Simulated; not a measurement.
Someone proposes this structure and relaxes it. C2H6Cl2Si (intended: SMILES [SiH3]CC(Cl)Cl), positions of Si1 and C2 exchanged.

```xyz
11

Si     0.1654    -0.0054     0.7407
C     -1.4147    -0.4112    -0.2012
C      1.3403     0.4151    -0.1524
Cl     0.9807     1.9048    -1.0689
Cl     1.8214    -0.8857    -1.2769
H     -1.1753    -1.5279    -1.1271
H     -2.4608    -0.7977     0.7567
H     -1.8665     0.7668    -0.9560
H     -0.0600     0.8130     1.4567
H      0.4564    -0.9012     1.3289
H      2.2132     0.6295     0.4995
```
Charge 0, spin multiplicity 1.

Question: What does the optimisation end at, by PBE0/def2-TZVP, restricted?

Answer: After 8 energy evaluations the energy has fallen by 1035.9 kJ/mol and it rearranges, SMILES C[SiH2]C(Cl)Cl. Against the start: Newly counted as bonds: C2–H6 (1.47 → 1.09 Å), C2–H7 (1.47 → 1.09 Å), C2–H8 (1.47 → 1.09 Å). The end point (Cs): minimum.

Final geometry:
```xyz
11

Si    -0.0130    -0.0643     0.8101
C     -1.5020    -0.4345    -0.2407
C      1.4588     0.4603    -0.2786
Cl     1.0555     1.9436    -1.1740
Cl     1.9008    -0.8623    -1.3831
H     -1.2900    -1.2465    -0.9389
H     -2.3417    -0.7346     0.3904
H     -1.8000     0.4462    -0.8127
H     -0.2595     1.0604     1.7508
H      0.4379    -1.2548     1.5782
H      2.3534     0.6867     0.2985
```

The intended structure (SMILES [SiH3]CC(Cl)Cl) lies 35.40 kJ/mol higher at this level. Bonds are judged by distance (1.2 times the sum of covalent radii, 1.32 for bridging hydrogen, 1.5 where pieces are held stiffly; atoms across a flat four-ring of two O, N, S or halogen bridges, and doubly bridged s-block atoms, are not joined).
